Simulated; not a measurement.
Question: These are the eigenvalues of the occupied orbitals of an atom or ion with whole-number occupations (eV). Method: scalar-relativistic Kohn-Sham, r2SCAN, spin-unpolarised, spherical densities, finite nucleus; meta-GGA in the generalised Kohn-Sham scheme; Fermi nuclear charge, rms radius of each element as measured or else 0.836 A^(1/3) + 0.57 fm; computed with a radial shooting solver on a logarithmic mesh with Libxc functionals.

orbital  eigenvalue
1s        -101548.7
2s        -18708.62
2p        -15836.17
3s        -4717.589
3p        -3904.804
3d        -3135.516
4s        -1238.658
4p        -971.4856
4d        -680.1235
4f        -364.4505
5s        -341.3734
5p        -262.0498
5d        -172.3069

Which element is it, and in what charge state? The configuration may be excited.

Answer: Z = 87, francium, charge +9: Fr9+ in [Xe] 4f14 5d10. The list shows which subshells hold electrons but not how many an open one holds; the 1s level, -3731.8 hartree, gives Z - s = 86.4 by -(Z - s)^2/2, which with screening and relativity narrows Z to a few neighbours, and the depths of the outer levels then fix element, charge and occupations together.

Run time: the calculation behind this took 0.11 s (wall time) on one thread (processor not recorded).
